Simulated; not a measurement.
All-electron atom: the rhodium ion Rh6+ in [Kr] 4d3 (the NIST ground configuration). Method: scalar-relativistic Kohn-Sham, MS2 meta-GGA, spin-polarised, spherical densities, finite nucleus; open shells are filled with parallel spins first (spin-orbit coupling, left out, can overturn this in heavy ions); meta-GGA in the generalised Kohn-Sham scheme; Fermi nuclear charge, rms radius 4.4945 fm; computed with a radial shooting solver on a logarithmic mesh with Libxc functionals.

Local quantities along the radius. ELF = 1/(1 + alpha^2) is the electron localisation function; alpha = (tau - tau_W)/tau_unif compares the Pauli kinetic energy density with that of the uniform gas (summed over spins). tau is taken from the large components.

| r (bohr) | ELF | alpha |
|---|---|---|
| 0.001463 | 1.000 | 0.02218 |
| 0.001936 | 0.999 | 0.02261 |
| 0.002541 | 0.999 | 0.02370 |
| 0.003362 | 0.999 | 0.02572 |
| 0.004413 | 0.999 | 0.02900 |
| 0.005793 | 0.999 | 0.03430 |
| 0.007665 | 0.998 | 0.04343 |
| 0.01006 | 0.997 | 0.05898 |
| 0.01321 | 0.992 | 0.08809 |
| 0.01747 | 0.978 | 0.1503 |
| 0.02293 | 0.924 | 0.2877 |
| 0.03035 | 0.722 | 0.6201 |
| 0.03983 | 0.408 | 1.205 |
| 0.05228 | 0.316 | 1.472 |
| 0.06917 | 0.514 | 0.9724 |
| 0.0908 | 0.736 | 0.5983 |
| 0.1192 | 0.737 | 0.5968 |
| 0.1577 | 0.438 | 1.133 |
| 0.207 | 0.306 | 1.506 |
| 0.2739 | 0.622 | 0.7799 |
| 0.3595 | 0.779 | 0.5329 |
| 0.4718 | 0.589 | 0.8355 |
| 0.6243 | 0.190 | 2.067 |
| 0.8195 | 0.546 | 0.9120 |
| 1.084 | 0.803 | 0.4955 |
| 1.423 | 0.635 | 0.7585 |
| 1.868 | 0.216 | 1.906 |
| 2.472 | 0.019 | 7.118 |
| 3.244 | 0.001 | 40.71 |
| 4.258 | 0.000 | 492.0 |

On this mesh the ELF has minima near r = 0.052, 0.21, 0.62 bohr, which separate the shells, and maxima near 0.10 (0.77), 0.36 (0.78), 1.1 (0.80).

The run behind this took 0.17 s of wall time on one thread of AMD EPYC 7R43. The host was shared with other jobs, which can slow a run.
